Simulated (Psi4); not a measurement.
Someone meant to run Psi4 1.11 with HF/aug-cc-pVDZ on sulfur dioxide (O2S), singlet, at a GFN2-xTB geometry.

Here is a job for Psi4.
```
memory 2 GB

molecule {
0 1
  S     0.01393578   -0.00400644    0.37782868
  O    -0.03321683    1.22242899   -0.36419754
  O     0.00534526   -1.21441610   -0.39145982
}

set basis aug-cc-pvdz

enrgy('scf')
print_variables()
```

Output, abridged:

```
Traceback (most recent call last):
  File "psi4", line 375, in <module>
  File "<string>", line 23, in <module>

NameError: name 'enrgy' is not defined

Printing out the relevant lines from the Psithon --> Python processed input file:
      O    -0.03321683    1.22242899   -0.36419754
      O     0.00534526   -1.21441610   -0.39145982
    """)
    core.IO.set_default_namespace("")
    core.set_global_option("BASIS", "aug-cc-pvdz")
--> enrgy('scf')
    print_variables()

!--------------------------------!
!                                !
!  name 'enrgy' is not defined   !
!                                !
!--------------------------------!
```

Question: Find the mistake and give the fix.

Answer: The driver's name is misspelt. The program stops before any SCF cycle: `NameError: name 'enrgy' is not defined`. Mend: energy(...).
```diff
-enrgy('scf')
+energy('scf')
 print_variables()
```
The mended run converges to -547.20551 Eh.
